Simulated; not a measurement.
Q: Ra, configuration [Hg] 6p5 7s2 6d1 (not the ground configuration). Calculated with a radial shooting solver on a logarithmic mesh with Libxc functionals: non-relativistic Kohn-Sham, PBE, spin-polarised, spherical densities, point nucleus; open shells are filled with parallel spins first (spin-orbit coupling, left out, can overturn this in heavy ions); relativity is left out, which matters for an element this heavy. Some entries of the table are withheld. Estimate them.

orbital,occ.,eigenvalue (Ry),<r> (bohr)
1s up,1,-6729.885,0.01719
1s down,1,-6729.883,0.01719
2s up,1,-1154.949,0.07207
2s down,1,-1154.947,0.07207
2p up,3,-1115.464,0.06081
2p down,3,-1115.461,0.06081
3s up,1,-285.5754,0.1801
3s down,1,-285.5737,0.1801
3p up,3,-266.4734,0.1711
3p down,3,-266.4714,0.1711
3d up,5,-230.8017,0.1485
3d down,5,-230.7995,0.1485
4s up,1,-69.33567,0.3880
4s down,1,-69.33268,0.3880
4p up,3,-60.68641,0.3885
4p down,3,-60.68316,0.3885
4d up,5,-44.61831,0.3874
4d down,5,-44.61474,0.3873
4f up,7,-22.52741,0.3806
4f down,7,-22.52367,0.3805
5s up,1,-14.47723,0.8205
5s down,1,-14.46829,0.8205
5p up,3,-11.28466,0.8624
5p down,3,-11.27573,0.8622
5d up,5,-5.81812,0.9841
5d down,5,-5.80641,0.9827
6s up,1,-2.24803,1.866
6s down,1,-2.17596,1.859
6p up,3,-1.40522,2.113
6p down,2,-1.32635,2.113
6d up,1,-0.27609,(1)
7s up,1,-0.25015,4.916
7s down,1,-0.22675,5.082
6d down,0,-0.21425,(2)

A: 
(1) 6d up <r> (bohr): 3.254
(2) 6d down <r> (bohr): 3.446

Cost: the run behind this took 0.25 s of wall time on one thread (processor not recorded).
